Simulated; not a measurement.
Born–Oppenheimer molecular dynamics of C₂H₁₀OSi₂ (15 atoms, charge 0, multiplicity 1). It starts at the highest image of a converged band. Of that band: Neighbouring images differ by up to 1.7 eV, so the band resolves the path poorly. A vibrational analysis at the climbing image gives one clearly imaginary mode, 696i cm⁻¹: a first-order saddle point.

All numbers below come from RKS LDA/STO-3G.

| Quantity | Value |
| --- | --- |
| ensemble | NVE (velocity Verlet) |
| time step | 0.5 fs |
| steps asked | 200 |
| starting velocities drawn for | 300 K |
| seed | 7683 |

Frames 2.5 fs apart, positions in Å, forces in eV/Å.

Velocities at 45.0 fs (Å/ps):

```
C -2.40 -0.30 1.35
C -2.17 2.27 0.42
O 1.60 5.73 8.85
Si 1.55 -2.06 -1.93
Si -2.46 -0.14 -2.43
H -5.08 2.19 -1.64
H 5.62 1.67 -12.24
H 9.08 -6.12 3.76
H -0.88 -0.64 -29.69
H -13.17 -32.93 5.94
H 34.02 -20.78 4.62
H 8.51 -9.82 -2.31
H -1.37 -7.75 -14.62
H 1.61 -4.97 -10.59
H 16.18 26.05 16.72
```

```xyz
15
Properties=species:S:1:pos:R:3:forces:R:3 time_fs=45.0 energy_less_start_eV=0.057 T=267
C -2.222 -0.733 -0.936 0.93 -1.00 -1.43
C -0.909 -0.363 -0.237 0.76 -1.13 1.93
O 0.201 0.029 -1.136 -0.30 0.36 -0.23
Si 2.026 -0.298 -0.348 -0.28 -0.18 -0.54
Si 1.605 0.990 1.540 0.98 0.45 -0.52
H -1.989 -1.564 -1.671 -0.17 0.86 0.41
H -2.952 -1.202 -0.257 -0.03 0.57 0.32
H -2.623 0.122 -1.499 -0.40 0.02 0.13
H -0.533 -1.300 0.329 -0.44 1.13 -0.38
H -0.971 0.490 0.504 -0.19 -0.56 -0.46
H 0.022 -0.549 -1.968 0.46 -0.06 0.13
H 2.554 0.829 -1.243 -0.42 -0.21 0.73
H 0.889 2.228 1.299 -0.15 0.17 0.10
H 0.877 0.343 2.608 -0.11 -0.16 0.08
H 2.883 1.425 2.159 -0.65 -0.25 -0.27
15
Properties=species:S:1:pos:R:3:forces:R:3 time_fs=47.5 energy_less_start_eV=0.092 T=247
C -2.225 -0.736 -0.937 1.42 -0.14 -1.26
C -0.913 -0.361 -0.232 0.20 -1.84 -0.39
O 0.204 0.044 -1.115 -0.04 0.20 -1.16
Si 2.030 -0.303 -0.353 -0.43 -0.42 0.00
Si 1.601 0.990 1.533 1.95 0.66 -0.28
H -2.005 -1.537 -1.665 0.08 0.10 -0.15
H -2.947 -1.185 -0.270 -0.57 0.18 0.88
H -2.616 0.114 -1.490 -0.61 0.45 -0.11
H -0.545 -1.279 0.252 0.11 -0.42 0.71
H -1.009 0.407 0.517 -0.13 1.09 0.77
H 0.119 -0.596 -1.942 0.13 0.49 0.90
H 2.563 0.800 -1.228 -0.28 0.16 0.43
H 0.879 2.215 1.265 -0.27 0.21 0.11
H 0.876 0.326 2.586 -0.20 -0.16 0.20
H 2.894 1.478 2.188 -1.36 -0.59 -0.64
15
Properties=species:S:1:pos:R:3:forces:R:3 time_fs=50.0 energy_less_start_eV=0.016 T=292
C -2.222 -0.739 -0.943 -0.08 1.14 -0.11
C -0.915 -0.368 -0.229 -0.19 -0.65 -0.34
O 0.207 0.060 -1.098 0.18 0.88 -0.38
Si 2.033 -0.309 -0.358 -0.71 -0.71 0.70
Si 1.600 0.992 1.526 0.91 0.36 -0.42
H -2.017 -1.506 -1.670 0.20 -0.86 -0.80
H -2.968 -1.155 -0.238 0.27 0.33 0.06
H -2.641 0.128 -1.484 -0.16 -0.05 0.19
H -0.551 -1.280 0.215 0.43 -1.23 1.16
H -1.054 0.378 0.566 0.16 0.55 0.07
H 0.223 -0.618 -1.871 -0.29 -0.09 0.10
H 2.557 0.783 -1.189 0.02 0.70 -0.07
H 0.855 2.213 1.238 -0.14 -0.09 0.15
H 0.865 0.300 2.574 -0.02 0.07 -0.04
H 2.830 1.499 2.182 -0.57 -0.34 -0.26
15
Properties=species:S:1:pos:R:3:forces:R:3 time_fs=52.5 energy_less_start_eV=0.033 T=281
C -2.219 -0.737 -0.951 -0.75 0.60 -0.45
C -0.919 -0.378 -0.227 0.45 -1.05 1.58
O 0.211 0.079 -1.083 -0.03 0.98 0.16
Si 2.034 -0.317 -0.362 -0.70 -0.36 0.95
Si 1.601 0.994 1.518 -1.12 -0.45 -1.04
H -2.019 -1.515 -1.713 -0.20 -0.02 0.20
H -2.975 -1.107 -0.202 0.77 0.13 -0.57
H -2.677 0.140 -1.468 0.29 -0.33 0.24
H -0.537 -1.340 0.239 -0.23 0.60 0.17
H -1.089 0.379 0.616 0.50 -0.56 -1.16
H 0.311 -0.646 -1.792 -0.42 -0.47 -0.43
H 2.551 0.804 -1.152 0.10 0.65 -0.19
H 0.822 2.206 1.220 0.02 -0.35 0.14
H 0.852 0.278 2.560 0.15 0.26 -0.26
H 2.738 1.502 2.163 1.17 0.38 0.66
15
Properties=species:S:1:pos:R:3:forces:R:3 time_fs=55.0 energy_less_start_eV=0.053 T=270
C -2.218 -0.733 -0.961 0.16 -0.12 -0.91
C -0.920 -0.394 -0.217 0.92 -1.52 1.16
O 0.215 0.101 -1.067 -0.25 -0.42 -0.52
Si 2.033 -0.326 -0.364 -0.33 0.61 0.68
Si 1.600 0.995 1.507 -1.15 -0.71 -0.95
H -2.033 -1.528 -1.746 -0.41 0.64 0.93
H -2.943 -1.053 -0.194 0.08 -0.52 -0.09
H -2.697 0.136 -1.440 0.33 0.18 -0.18
H -0.534 -1.370 0.276 -0.46 1.25 -0.39
H -1.096 0.354 0.606 0.35 -0.16 -0.62
H 0.373 -0.694 -1.732 -0.51 0.45 0.18
H 2.549 0.860 -1.124 -0.08 -0.08 0.09
H 0.790 2.180 1.209 0.01 -0.25 0.04
H 0.847 0.270 2.532 0.09 0.19 -0.12
H 2.707 1.525 2.179 1.26 0.45 0.70
15
Properties=species:S:1:pos:R:3:forces:R:3 time_fs=57.5 energy_less_start_eV=0.060 T=265
C -2.217 -0.729 -0.974 0.73 0.46 0.24
C -0.917 -0.417 -0.203 0.64 -0.47 -1.20
O 0.218 0.121 -1.053 -0.52 -1.30 -0.50
Si 2.032 -0.333 -0.364 -0.01 1.38 0.46
Si 1.597 0.995 1.495 0.77 -0.17 0.07
H -2.068 -1.510 -1.732 -0.14 -0.17 0.06
H -2.905 -1.029 -0.191 -0.56 -0.80 0.32
H -2.698 0.143 -1.422 0.28 0.53 -0.41
H -0.555 -1.337 0.295 0.14 -0.26 0.11
H -1.084 0.324 0.564 -0.13 1.01 0.80
H 0.406 -0.719 -1.666 -0.41 0.73 0.04
H 2.543 0.913 -1.091 -0.19 -0.68 0.23
H 0.758 2.141 1.201 -0.12 0.10 -0.10
H 0.847 0.273 2.498 -0.11 -0.05 0.23
H 2.741 1.569 2.231 -0.37 -0.30 -0.34
15
Properties=species:S:1:pos:R:3:forces:R:3 time_fs=60.0 energy_less_start_eV=0.205 T=180
C -2.213 -0.722 -0.987 -0.02 1.00 1.88
C -0.910 -0.441 -0.194 -0.07 2.09 -1.40
O 0.219 0.138 -1.040 -0.84 -1.11 0.22
Si 2.031 -0.337 -0.364 0.06 1.45 0.61
Si 1.595 0.995 1.483 1.50 0.08 0.76
H -2.111 -1.502 -1.715 0.17 -0.88 -0.84
H -2.896 -1.048 -0.176 -0.15 -0.25 -0.40
H -2.681 0.176 -1.425 0.42 0.03 -0.12
H -0.568 -1.319 0.321 0.64 -1.44 0.60
H -1.078 0.344 0.558 -0.17 0.26 0.30
H 0.416 -0.707 -1.603 -0.11 -0.06 -0.90
H 2.527 0.927 -1.046 -0.06 -0.63 0.01
H 0.720 2.106 1.188 -0.10 0.25 -0.17
H 0.841 0.273 2.477 -0.14 -0.15 0.35
H 2.759 1.598 2.266 -1.14 -0.65 -0.90
15
Properties=species:S:1:pos:R:3:forces:R:3 time_fs=62.5 energy_less_start_eV=0.192 T=187
C -2.209 -0.711 -0.991 -0.20 -0.61 1.03
C -0.904 -0.457 -0.191 0.22 1.75 0.65
O 0.216 0.150 -1.028 -0.80 -1.38 0.22
Si 2.030 -0.338 -0.362 -0.17 0.83 0.93
Si 1.596 0.994 1.473 0.34 -0.23 0.80
H -2.145 -1.534 -1.738 0.26 0.49 0.14
H -2.897 -1.083 -0.183 0.07 0.34 -0.71
H -2.641 0.212 -1.436 0.33 -0.35 0.12
H -0.548 -1.369 0.373 -0.03 0.39 -0.54
H -1.081 0.377 0.570 0.02 -0.95 -0.55
H 0.418 -0.694 -1.588 -0.02 -0.08 -1.05
H 2.507 0.908 -1.002 0.25 0.01 -0.46
H 0.677 2.085 1.164 0.19 0.05 -0.12
H 0.828 0.266 2.475 0.10 0.03 0.09
H 2.716 1.591 2.251 -0.55 -0.30 -0.55
15
Properties=species:S:1:pos:R:3:forces:R:3 time_fs=65.0 energy_less_start_eV=0.259 T=147
C -2.206 -0.703 -0.990 0.56 -1.49 -0.08
C -0.897 -0.463 -0.185 0.37 0.33 0.74
O 0.211 0.156 -1.014 -0.36 -2.14 -0.61
Si 2.029 -0.338 -0.358 -0.37 0.24 1.02
Si 1.598 0.994 1.464 -1.68 -0.99 0.07
H -2.163 -1.542 -1.756 0.44 1.14 0.58
H -2.897 -1.100 -0.227 -0.41 0.41 -0.02
H -2.582 0.230 -1.442 -0.04 -0.13 0.06
H -0.529 -1.402 0.397 -0.38 1.26 -1.06
H -1.083 0.362 0.555 -0.02 -0.55 -0.03
H 0.417 -0.680 -1.631 -0.25 0.81 -0.22
H 2.502 0.888 -0.983 0.42 0.49 -0.73
H 0.645 2.067 1.134 0.43 -0.14 -0.04
H 0.821 0.261 2.478 0.29 0.18 -0.17
H 2.644 1.570 2.207 1.00 0.58 0.49
15
Properties=species:S:1:pos:R:3:forces:R:3 time_fs=67.5 energy_less_start_eV=0.138 T=219
C -2.200 -0.702 -0.988 1.04 -0.34 0.38
C -0.888 -0.468 -0.177 -0.26 0.08 -1.13
O 0.205 0.155 -1.002 0.03 -1.65 -0.85
Si 2.027 -0.337 -0.352 -0.16 0.40 0.57
Si 1.596 0.991 1.455 -1.81 -1.03 -0.10
H -2.155 -1.491 -1.746 0.59 -0.04 -0.42
H -2.921 -1.093 -0.273 -0.65 0.32 0.48
H -2.524 0.240 -1.444 -0.27 0.11 0.01
H -0.528 -1.370 0.364 0.12 -0.14 -0.18
H -1.087 0.318 0.541 -0.19 0.64 1.01
H 0.401 -0.624 -1.690 -0.44 0.70 0.09
H 2.520 0.893 -1.006 0.19 0.10 -0.45
H 0.638 2.043 1.102 0.34 -0.02 -0.01
H 0.830 0.266 2.472 0.20 0.10 -0.08
H 2.626 1.579 2.188 1.27 0.77 0.68
15
Properties=species:S:1:pos:R:3:forces:R:3 time_fs=70.0 energy_less_start_eV=0.026 T=285
C -2.189 -0.702 -0.985 0.30 0.67 1.04
C -0.880 -0.472 -0.173 -1.25 1.46 -1.24
O 0.198 0.148 -0.994 0.30 -0.19 -0.19
Si 2.024 -0.335 -0.344 0.18 0.69 -0.11
Si 1.591 0.986 1.446 0.25 0.04 0.74
H -2.113 -1.440 -1.759 0.48 -0.87 -0.91
H -2.977 -1.066 -0.296 0.16 0.37 -0.04
H -2.482 0.255 -1.444 -0.23 -0.02 0.09
H -0.519 -1.349 0.321 0.66 -1.61 0.72
H -1.100 0.302 0.579 0.13 0.15 0.40
H 0.360 -0.530 -1.749 -0.48 -0.23 -0.43
H 2.549 0.903 -1.055 -0.19 -0.52 0.06
H 0.649 2.018 1.069 0.00 0.30 -0.03
H 0.849 0.276 2.463 -0.08 -0.12 0.25
H 2.674 1.629 2.204 -0.23 -0.11 -0.36
15
Properties=species:S:1:pos:R:3:forces:R:3 time_fs=72.5 energy_less_start_eV=0.013 T=293
C -2.176 -0.700 -0.977 -0.11 0.07 -0.67
C -0.878 -0.469 -0.175 -0.69 -0.09 1.09
O 0.193 0.140 -0.986 0.67 0.29 -0.40
Si 2.022 -0.331 -0.337 0.26 0.39 -0.62
Si 1.587 0.981 1.439 1.33 0.86 1.22
H -2.044 -1.431 -1.815 -0.04 0.22 0.66
H -3.026 -1.018 -0.320 0.74 0.08 -0.31
H -2.452 0.269 -1.440 -0.11 -0.16 0.09
H -0.479 -1.404 0.310 -0.19 0.26 -0.19
H -1.105 0.295 0.638 0.51 -0.68 -0.63
H 0.290 -0.444 -1.827 -0.55 -0.18 -0.05
H 2.567 0.884 -1.101 -0.37 -0.63 0.33
H 0.661 2.011 1.034 -0.17 0.39 0.04
H 0.865 0.279 2.467 -0.19 -0.16 0.34
H 2.712 1.674 2.201 -1.09 -0.67 -0.89
```

Of the whole run (100 fs, mean temperature of the second half 239 K): The conserved energy stayed within 0.24 meV per atom of its start (net change 0.16 meV per atom), so the integration is sound. A run of 0.1 ps of so small a system gives no equilibrium averages. The orbitals stay closed-shell, which can raise the energy where a bond breaks towards radicals; this wasn't checked here. Limits of this set-up: minimal basis.

Run time: 6.5 min on 1 thread of Arm Neoverse V2 (shared host), peak memory 0.098 GiB.
